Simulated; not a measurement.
Results of a calculation; reference values are marked as such.
Species: Ts. Configuration: [Rn] 5f14 6d10 7s2 7p5 (a chosen configuration; the ground configuration is not known). Code: a radial shooting solver on a logarithmic mesh with Libxc functionals. Model: Dirac Kohn-Sham, BLYP, spin-unpolarised, spherical densities, finite nucleus; open shells fill j = l - 1/2 first; Fermi nuclear charge, rms radius 6.13 fm (estimated from 0.836 A^(1/3) + 0.57 fm).

X-ray form factor f0, the Fourier transform of the density (f0(0) = 117):

sin(theta)/lambda (1/angstrom)  f0 (electrons)
0.05                                   115.278
0.1                                    110.965
0.15                                   105.541
0.2                                     99.926
0.25                                    94.492
0.3                                     89.372
0.4                                     80.208
0.5                                     72.413
0.6                                     65.775
0.8                                     55.163
1                                       47.210
1.25                                    39.942
1.5                                     34.637
2                                       26.856

Run time: the run behind this needed 0.24 s on one thread (processor not recorded).
